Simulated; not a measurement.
Results of a calculation; reference values are marked as such.
Species: Bi III. Configuration: [Hg] 5f1 (not the ground configuration). Code: a radial shooting solver on a logarithmic mesh with Libxc functionals. Model: Dirac Kohn-Sham, PBEsol, spin-unpolarised, spherical densities, finite nucleus; open shells are shared between the two j in proportion to 2j + 1; Fermi nuclear charge, rms radius 5.5211 fm.

Unscreened Slater integrals over Kohn-Sham orbitals (eV). Large and small components are both included.

| integral | value |
|---|---|
| F0(5f7/2,5f7/2) | 5.0607 |
| F2(5f7/2,5f7/2) | 2.4879 |
| F4(5f7/2,5f7/2) | 1.5864 |
| F6(5f7/2,5f7/2) | 1.1502 |
| F0(5f7/2,5f5/2) | 5.0754 |
| F2(5f7/2,5f5/2) | 2.4905 |
| F4(5f7/2,5f5/2) | 1.5871 |
| G2(5f7/2,5f5/2) | 2.4903 |
| G4(5f7/2,5f5/2) | 1.5870 |
| G6(5f7/2,5f5/2) | 1.1504 |
| F0(5f7/2,6s1/2) | 6.5616 |
| G3(5f7/2,6s1/2) | 1.1698 |
| F0(5f7/2,5d5/2) | 6.8134 |
| F2(5f7/2,5d5/2) | 1.2781 |
| F4(5f7/2,5d5/2) | 0.55559 |
| G1(5f7/2,5d5/2) | 0.82320 |
| G3(5f7/2,5d5/2) | 0.48163 |
| G5(5f7/2,5d5/2) | 0.33351 |
| F0(5f5/2,5f5/2) | 5.0904 |
| F2(5f5/2,5f5/2) | 2.4933 |
| F4(5f5/2,5f5/2) | 1.5879 |
| F0(5f5/2,6s1/2) | 6.6042 |
| G3(5f5/2,6s1/2) | 1.1959 |
| F0(5f5/2,5d5/2) | 6.8674 |
| F2(5f5/2,5d5/2) | 1.3094 |
| F4(5f5/2,5d5/2) | 0.57485 |
| G1(5f5/2,5d5/2) | 0.86106 |
| G3(5f5/2,5d5/2) | 0.50349 |
| G5(5f5/2,5d5/2) | 0.34852 |
| F0(6s1/2,6s1/2) | 12.065 |
| F0(6s1/2,5d5/2) | 14.154 |
| G2(6s1/2,5d5/2) | 3.0942 |
| F0(5d5/2,5d5/2) | 19.826 |
| F2(5d5/2,5d5/2) | 10.395 |
| F4(5d5/2,5d5/2) | 6.9581 |

The calculation behind this took 0.24 s on one thread (processor not recorded).
